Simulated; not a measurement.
Isolated molecules relaxed with PBE0-D4/def2-TZVP; ΔE leaves out vibrations. CBS: MP2 limit from def2 TZ/QZ plus the TZ coupled-cluster correction, frozen cores. This one scheme is used for every species. Functionals use def2-TZVPP. Each species was taken in one conformer, which may not be the lowest.

Reaction (cleavage of the Si–Al bond): `C[O][Al]([NH2])[SiH3]` + `OB(S)Cl` → `[SiH3]OB(S)Cl` + `C[O][AlH][NH2]`

CCSD(T)/CBS gives -0.78 eV.

Task: Another level gave -0.75 eV. Which?
A. PBE0/def2-TZVPP
B. ωB97X-V/def2-TZVPP
C. HF/def2-TZVPP
D. SCS-MP2/def2-TZVPP

Result: B. ωB97X-V -0.75, HF/def2-TZVPP -1.02, PBE0 -0.56, SCS-MP2/def2-TZVPP -0.89 eV.

Largest T1 diagnostic among the species: 0.013.

In def2-TZVPP, CCSD(T) changes the Hartree–Fock value by +0.27 eV (the triples alone add +0.03 eV) and MP2 changes it by +0.17 eV. From PBE to PBE0 (25 % exact exchange), in def2-TZVPP and without D4, ΔE moves by −0.09 eV.

CCSD(T)/CBS has its own doubt, a few kJ/mol and more with outer-core shells, so smaller differences from it don't rank the levels.

Wall times of runs on species here (6 to 13 atoms): PBE0-D4/def2-TZVPP single point (4 runs), 2.7 to 5.5 s each; PBE0-D4/def2-TZVP vibrational analysis (2 runs), 72 s to 2.2 min each. They ran on 2 to 4 threads of Arm Neoverse V1 (where recorded). Some hosts were shared with other jobs. The program was a development build.
